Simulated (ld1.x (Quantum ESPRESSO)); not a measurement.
lutetium (Lu): RRKJ pseudisation with BLYP, fully relativistic reference atom.

ld1.x (Quantum ESPRESSO) 7.5 was run on this input:

```
&input
   title='Lu', zed=71., rel=2, dft='BLYP', iswitch=3,
   config='[Xe] 4f14 5d1 6s2 6p0', rel_dist='average',
   nld=7, rlderiv=3.25, eminld=-6.0, emaxld=5.0, deld=0.02
 /
 &inputp
   pseudotype=2, tm=.false., rho0=0.02, lloc=0,
   nlcc=.true.,
   file_pseudopw='Lu.UPF', file_wfcaegen='ae.wfc', file_wfcncgen='nc.wfc', file_beta='beta', file_chi='chi'
 /
4
5P  2  1   6.00   0.00  1.55  1.55  0.0
5D  3  2   1.00   0.00  3.00  3.00  0.0
4F  4  3  14.00   0.00  0.50  0.50  0.0
5S  1  0   2.00   0.00  1.80  1.80  0.0
 &test
   configts(1)='4f14 5s2 5p6 5d1 6s2 6p0'
 /
```

Command:

```bash
ld1.x < Lu.in > Lu.out
```

The program printed (shortened: banner, matrices, multipoles, cross overlaps and the repeated all-electron block are left out):

```
[... start of the log left out ...]
 state nlj           4           3   3.5000000000000000       not converged
 state nlj           5           2   1.5000000000000000       not converged
 state nlj           5           2   2.5000000000000000       not converged
 state nlj           6           1  0.50000000000000000       not converged
 state nlj           6           1   1.5000000000000000       not converged
 classical turning point too close to mesh           5           2           2
 classical turning point too close to mesh           5           2          -3
 classical turning point too close to mesh           6           0          -1
 classical turning point too close to mesh           6           1          -2
     Computing logarithmic derivative in   3.25792

       Warning: n=4, l=3 expected 0 nodes, found 1
       Setting wfc to zero for this iteration
       (This warning will only be printed once per wavefunction)

       Warning: n=1, l=0 expected 0 nodes, found 1
       Setting wfc to zero for this iteration
       (This warning will only be printed once per wavefunction)

       Warning: n=2, l=1 expected 0 nodes, found 1
       Setting wfc to zero for this iteration
       (This warning will only be printed once per wavefunction)

       Warning: n=3, l=2 expected 0 nodes, found 1
       Setting wfc to zero for this iteration
       (This warning will only be printed once per wavefunction)

     [... 2 repeated lines left out ...]
       (This warning will only be printed once per wavefunction)

 %%%%%%%%%%%%%%%%%%%%%%%%%%%%%%%%%%%%%%%%%%%%%%%%%%%%%%%%%%%%%%%%%%%%%%%%%%%%%%
     Error in routine run_pseudo (1):
     Errors in PS-KS equation
 %%%%%%%%%%%%%%%%%%%%%%%%%%%%%%%%%%%%%%%%%%%%%%%%%%%%%%%%%%%%%%%%%%%%%%%%%%%%%%

     stopping ...
```

The run stopped because the pseudo-atom solver did not find the valence states with the expected number of nodes, which is the usual sign of a ghost state.

The run took about 0.96 s on one core of a shared server CPU.
